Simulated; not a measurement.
All-electron atom: Be2+ in [He].

All-electron calculation, scalar-relativistic Kohn-Sham, SCAN, spin-polarised, spherical densities, finite nucleus; meta-GGA in the generalised Kohn-Sham scheme; Fermi nuclear charge, rms radius 2.519 fm. Program: a radial shooting solver on a logarithmic mesh with Libxc functionals.

Energy parts (hartree):
| part | energy |
|---|---|
| total | -13.66033 |
| kinetic | 13.62740 |
| electron-nucleus | -29.51436 |
| Hartree | 4.54665 |
| exchange-correlation | -2.32003 |

Orbitals (lengths in bohr, moments of r in powers of bohr; r(90%) holds 90 % of the orbital's charge):
| orbital | occ. | eigenvalue (hartree) | r(90%) |
|---|---|---|---|
| 1s | 2 | -4.94447 | 0.747 |

The highest occupied level is 1s at -134.55 eV. For comparison, the ionisation energy in NIST's Atomic Spectra Database is 153.90 eV (theoretical). In exact Kohn-Sham theory the highest level is minus the ionisation energy, but local and semilocal functionals leave it too shallow, through self-interaction and a potential that decays too fast; potentials with the right tail come closer. Summed over all electrons, <r^2> = 0.4681 bohr^2, which gives a Langevin (diamagnetic) susceptibility term of -0.371 x 10^-6 cm^3/mol. The electron density at the nucleus is 34.86 e/bohr^3 (large components only). The density falls to 0.001 e/bohr^3 at r = 1.46 bohr.

Cost: the calculation behind this took 0.1 s (wall time) on one thread (processor not recorded).
